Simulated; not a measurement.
The uranium ion U2+, 90 electrons, occupied as [Rn] 5f4.

Calculated with a radial shooting solver on a logarithmic mesh with Libxc functionals: Dirac Kohn-Sham, BLYP, spin-unpolarised, spherical densities, finite nucleus; open shells fill j = l - 1/2 first; Fermi nuclear charge, rms radius 5.8571 fm.

Energy parts (eV):
total: -763702.80
kinetic: 933835.18
electron-nucleus: -1968651.98
Hartree: 284164.99
exchange-correlation: -13050.98

Orbitals (lengths in bohr, moments of r in powers of bohr):
orbital  occ.  eigenvalue (eV)      <r^2>       <r^4>  small-component weight
1s1/2       2        -115663.6  0.0002621   1.963e-07                1.27e-01
2s1/2       2        -21610.37   0.003860  0.00002664                3.00e-02
2p1/2       2        -20862.21   0.002656  0.00001520                3.02e-02
2p3/2       4        -17034.53   0.003821  0.00002871                2.55e-02
3s1/2       2        -5460.752    0.02497   0.0009472                1.03e-02
3p1/2       2        -5115.287    0.02241   0.0008019                1.03e-02
3p3/2       4        -4233.458    0.02853    0.001274                8.89e-03
3d3/2       4        -3677.461    0.02141   0.0008069                8.79e-03
3d5/2       6        -3498.460    0.02304   0.0009214                8.44e-03
4s1/2       2        -1396.798     0.1159     0.01925                3.73e-03
4p1/2       2        -1240.149     0.1155     0.01957                3.64e-03
4p3/2       4        -1010.265     0.1431     0.02985                3.11e-03
4d3/2       4        -758.3796     0.1425     0.03137                2.90e-03
4d5/2       6        -716.0866     0.1513     0.03526                2.77e-03
4f5/2       6        -385.0564     0.1453     0.03780                2.43e-03
4f7/2       8        -374.0421     0.1497     0.04001                2.38e-03
5s1/2       2        -316.3571     0.4994      0.3502                1.20e-03
5p1/2       2        -255.4279     0.5430      0.4216                1.10e-03
5p3/2       4        -201.1203     0.6743      0.6513                9.22e-04
5d3/2       4        -111.6232     0.8623       1.130                7.27e-04
5d5/2       6        -103.6137     0.9203       1.290                6.87e-04
5f5/2       4         -13.3034      3.001       21.52                2.73e-04
5f7/2       0         -12.5443      3.245       25.56                2.58e-04
6s1/2       2         -57.3939      2.481       8.872                2.83e-04
6p1/2       2         -40.1264      3.147       14.76                2.23e-04
6p3/2       4         -31.6177      4.132       25.61                1.69e-04

The highest occupied level is 5f5/2 at -13.303 eV. The electron density at the nucleus is 6.137e+06 e/bohr^3. The density falls to 0.001 e/bohr^3 at r = 3.88 bohr. For comparison, the ionisation energy in NIST's Atomic Spectra Database is 19.8 eV (measured). In exact Kohn-Sham theory the highest level is minus the ionisation energy, but local and semilocal functionals leave it too shallow, through self-interaction and a potential that decays too fast; potentials with the right tail come closer.

Run on one thread of a shared host, so times are rough (Arm Neoverse V2): 0.19 s of CPU time, 0.19 s wall, 16 iterations on 2299 mesh points.

Beside tabulated values, note that spin-unpolarised runs miss the spin-polarisation part of the exchange energy of open shells.
